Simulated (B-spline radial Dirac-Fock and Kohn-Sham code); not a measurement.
# X-ray lines that fill the L2 vacancy in Bh⁵⁺

System: Bh⁵⁺, [Rn] 5f14 6d2 (predicted ground configuration).

The run's input, task.json:

```json
{"items": [{
  "Z": 107,
  "q": 5,
  "cfg": [[1, 0, 2], [2, 0, 2], [2, 1, 6], [3, 0, 2], [3, 1, 6], [3, 2, 10], [4, 0, 2], [4, 1, 6], [4, 2, 10], [4, 3, 14], [5, 0, 2], [5, 1, 6], [5, 2, 10], [5, 3, 14], [6, 0, 2], [6, 1, 6], [6, 2, 2]],
  "A": 270,
  "rrms": 5.9733,
  "do": ["binding", "quiet", "decay"],
  "holes": ["K", "L1", "L2", "L3", "M1", "M2", "M3", "M4", "M5", "N1", "N2", "N3", "N4", "N5", "N6", "N7"]
}]}
```

Launch: `python xray_run.py task.json out`

Method: one-electron (LDA, Dirac) transition rates at Dirac-Fock energies. Computed with a B-spline atomic structure program.

```
 line  multipole  energy (eV)  rate (s⁻¹)  share (%)
L2-L3         M1       8282.6    4.63e+12     0.0339
L2-M1         E1      23725.1    3.01e+14       2.20
L2-M3         E2      26204.5    2.00e+13      0.146
L2-M4         E1      26939.6    1.00e+16       73.1
L2-N1         E1      30195.6    8.68e+13      0.635
L2-N3         E2      30987.6    6.75e+12     0.0493
L2-N4         E1      31343.4    2.56e+15       18.7
L2-N6         E2      31907.6    2.25e+13      0.165
L2-O1         E1      32101.7    2.55e+13      0.186
L2-O4         E1      32501.6    6.14e+14       4.49
L2-P1         E1      32632.7    5.80e+12     0.0424
L2-O6         E2      32696.1    4.45e+12     0.0325
L2-P4         E1      32738.0    1.65e+13      0.120
```

The listed lines hold 100.0 % of the radiative rate. The radiative width is 9.00 eV in the length form and 9.26 eV in the velocity form; the two differ because the transition energies are not eigenvalue differences of the potential that gave the orbitals.
